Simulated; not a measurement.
## Nudged elastic band run: Sr16Ca

Input:

```yaml
crystal:
  lattice:
    - [12.16, 0.0, 0.0]
    - [0.0, 8.598418, 0.0]
    - [0.0, 0.0, 19.448814]
  atoms:
    - { symbol: Sr, position: [0.25, 0.25, 0.051417] }
    - { symbol: Sr, position: [0.75, 0.25, 0.051417] }
    - { symbol: Sr, position: [0.25, 0.75, 0.051417] }
    - { symbol: Sr, position: [0.75, 0.75, 0.051417] }
    - { symbol: Sr, position: [-0.00120272, -0.00029738, 0.15768734] }
    - { symbol: Sr, position: [0.50132838, -0.00012402, 0.15759279] }
    - { symbol: Sr, position: [6.819e-05, 0.50137663, 0.15642253] }
    - { symbol: Sr, position: [0.4998379, 0.50165416, 0.15640987] }
    - { symbol: Sr, position: [0.25002681, 0.25271828, 0.25475467] }
    - { symbol: Sr, position: [0.74997602, 0.25422829, 0.25908281] }
    - { symbol: Sr, position: [0.25002559, 0.75711863, 0.25754073] }
    - { symbol: Sr, position: [0.75006563, 0.74913717, 0.26604087] }
    - { symbol: Sr, position: [-0.00122545, 0.01319752, 0.36743165] }
    - { symbol: Sr, position: [0.50119525, 0.01278271, 0.36726464] }
    - { symbol: Sr, position: [0.0103441, 0.5029592, 0.36510143] }
    - { symbol: Sr, position: [0.48955542, 0.50289335, 0.36482091] }
    - { symbol: Ca, position: [0.74987815, 0.28099665, 0.45029853] }
basis:
  ecutwfc: 420.0
kpoints:
  mp_grid: { grid: [2, 2, 1] }
hamiltonian:
  xc: pbesol
scf:
  occupations: { method: gaussian, width: 0.05 }
  lower_state_search: "off"
neb:
  images: 5
  f_tol: 0.03
  initial_path: idpp
  max_iterations: 50
  spring: { min: 2.0, max: 10.0 }
  constraints: [{ sites: [0, 1, 2, 3] }]
  final_atoms:
    - { symbol: Sr, position: [0.25, 0.25, 0.051417] }
    - { symbol: Sr, position: [0.75, 0.25, 0.051417] }
    - { symbol: Sr, position: [0.25, 0.75, 0.051417] }
    - { symbol: Sr, position: [0.75, 0.75, 0.051417] }
    - { symbol: Sr, position: [6.819e-05, 0.00137666, 0.15642253] }
    - { symbol: Sr, position: [0.4998379, 0.00165419, 0.15640987] }
    - { symbol: Sr, position: [-0.00120272, 0.49970265, 0.15768734] }
    - { symbol: Sr, position: [0.50132838, 0.49987601, 0.15759279] }
    - { symbol: Sr, position: [0.25002559, 0.25711866, 0.25754073] }
    - { symbol: Sr, position: [0.75006563, 0.2491372, 0.26604087] }
    - { symbol: Sr, position: [0.25002681, 0.75271831, 0.25475467] }
    - { symbol: Sr, position: [0.74997602, 0.75422832, 0.25908281] }
    - { symbol: Sr, position: [0.0103441, 0.00295923, 0.36510143] }
    - { symbol: Sr, position: [0.48955542, 0.00289338, 0.36482091] }
    - { symbol: Sr, position: [-0.00122545, 0.51319755, 0.36743165] }
    - { symbol: Sr, position: [0.50119525, 0.51278274, 0.36726464] }
    - { symbol: Ca, position: [0.74987815, 0.78099668, 0.45029853] }
  order_check: true
```

Launched with:

```bash
$ dft run input.yaml --threads 4 --pin off --max-ram 10240MiB --backend cpu --events-out ev --progress --plain --runs-dir out
```

Output, in part (warnings, iteration lines):

```
NEB end point (image 0): max|allowed force component| = 1.017e-2 eV/Å (the criterion of neb.relax_end_points is 1.000e-2)
NEB end point (image 6): max|allowed force component| = 1.017e-2 eV/Å (the criterion of neb.relax_end_points is 1.000e-2)
NEB iter   1: max|band force component| = 2.844e0 eV/Å  barrier→ = 0.3668 eV  barrier← = 0.3668 eV  Δτ_max = 0.1999 Å  (71 SCF iters)
NEB iter   2: max|band force component| = 1.628e0 eV/Å  barrier→ = 0.2716 eV  barrier← = 0.2716 eV  Δτ_max = 0.2000 Å  (41 SCF iters)
NEB iter   3: max|band force component| = 8.377e-1 eV/Å  barrier→ = 0.1529 eV  barrier← = 0.1529 eV  Δτ_max = 0.2000 Å  (45 SCF iters)
NEB iter   4: max|band force component| = 9.813e-2 eV/Å  barrier→ = 0.1187 eV  barrier← = 0.1187 eV  CI = image 3  Δτ_max = 0.2000 Å  (45 SCF iters)
NEB iter   5: max|band force component| = 6.573e-2 eV/Å  barrier→ = 0.1049 eV  barrier← = 0.1049 eV  CI = image 3  Δτ_max = 0.1769 Å  (42 SCF iters)
NEB iter   6: max|band force component| = 1.772e-1 eV/Å  barrier→ = 0.0993 eV  barrier← = 0.0993 eV  CI = image 3  Δτ_max = 0.0604 Å  (40 SCF iters)
NEB iter   7: max|band force component| = 3.192e-2 eV/Å  barrier→ = 0.0954 eV  barrier← = 0.0954 eV  CI = image 3  Δτ_max = 0.0298 Å  (39 SCF iters)
NEB iter   8: max|band force component| = 1.395e-2 eV/Å  barrier→ = 0.0945 eV  barrier← = 0.0945 eV  CI = image 3  Δτ_max = 0.0000 Å  (248 SCF iters)
```

The forces met the threshold. By the program's own check the climbing image is a first-order saddle point (lowest curvatures found: -0.21 and 0.02 eV/Å²). Limits of this set-up: coarse k mesh, thin slab, slab without dipole correction.

Final band (atoms are numbered from 1 in the order of the input):

| image | path coordinate (Å) | energy (eV) | Sr10–Ca17 (Å) | Sr12–Ca17 (Å) |
| --- | --- | --- | --- | --- |
| 0 | 0.00 | 0.000 | 3.73 | 5.39 |
| 1 | 1.29 | 0.023 | 3.76 | 4.52 |
| 2 | 1.91 | 0.073 | 3.88 | 4.21 |
| 3 | 2.42 | 0.094 | 4.04 | 4.01 |
| 4 | 2.95 | 0.065 | 4.26 | 3.85 |
| 5 | 3.66 | 0.013 | 4.65 | 3.73 |
| 6 | 5.39 | 0.000 | 5.39 | 3.73 |

Run time: 14 min on 4 threads of Intel(R) Xeon(R) Platinum 8488C (Sapphire Rapids) (shared host), peak memory 8.4 GiB.
